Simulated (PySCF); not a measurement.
# A survey of ³³S NMR shifts

All values are calculated (PySCF 2.14.0 with density-fitted response routines): geometry: GFN2-xTB, σ from GIAO-PBE0/pcSseg-1. Averaged over atoms made equivalent by symmetry, fast rotation or ring inversion, no solvent model, non-relativistic Hamiltonian, one conformer.

Shieldings were converted by a linear fit to measured shifts: ³³S (scatter 33.3 ppm rms vs sulfate, solution or neat liquid). A few per cent of atoms miss by over 2 rms, more outside the fitted compound classes.

Q: Give the ³³S shifts of `F[C@@H]1[SiH2]C=CS1`.

A: 
```csv
compound,environment,δ (ppm)
F[C@@H]1[SiH2]C=CS1,sulfide sulfur,-144
```

Q: Order these by ³³S shift, lowest first.
A. C=C1C[SiH2]S1
B. C#C[SiH2][C@@H]1C[SiH2]S[SiH2]1
C. C=C1CCS[Si@@H]1O
D. FC[SiH2]C=C=S
E. COCC1=C[SiH2]S1
F. C#C[SiH2][C@H]1[SiH2]CS[SiH2]1

A: B (-621 ppm, sulfur bonded to 2 Si, in a 5-membered ring), F (-472 ppm, sulfur bonded to C, Si, in a 5-membered ring), C (-410 ppm, sulfur bonded to C, Si, in a 5-membered ring), E (-356 ppm, sulfur bonded to C, Si, in a 4-membered ring), A (-309 ppm, sulfur bonded to C, Si, in a 4-membered ring), D (-150 ppm, thione sulfur).

Timing: 7 timed runs behind this (PBE0/pcSseg-1 NMR shielding; inputs of 11 to 18 atoms) needed 20 to 80 s of wall time each (median 31 s), on one thread of Arm Neoverse N1 or Arm Neoverse V2. The hosts were shared, so the times are rough.
